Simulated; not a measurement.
Results of a calculation; reference values are marked as such.
All-electron atom: the rubidium ion Rb21+ in [Ne] 3s2 3p4. Level of theory: scalar-relativistic Kohn-Sham, SCAN, spin-polarised, spherical densities, finite nucleus; open shells are filled with parallel spins first (spin-orbit coupling, left out, can overturn this in heavy ions); meta-GGA in the generalised Kohn-Sham scheme; Fermi nuclear charge, rms radius 4.2036 fm (a radial shooting solver on a logarithmic mesh with Libxc functionals).

Unscreened Slater integrals over Kohn-Sham orbitals (hartree). They are taken over the spin-up orbitals.

integral     value
F0(3p,3p)   2.0549
F2(3p,3p)   1.0410
F0(3p,3s)   2.0298
G1(3p,3s)   1.3281
F0(3p,2p)   2.7264
F2(3p,2p)  0.66471
G0(3p,2p)  0.26517
G2(3p,2p)  0.28836
F0(3s,3s)   2.0099
F0(3s,2p)   2.6371
G1(3s,2p)  0.26239
F0(2p,2p)   5.9482
F2(2p,2p)   2.8227

Derived for the open shells (J is the average intra-shell exchange parameter used in DFT+U). 3p: J = F2/5 = 0.2082 hartree.

Run time: the run behind this took 0.17 s of wall time on one thread (processor not recorded).
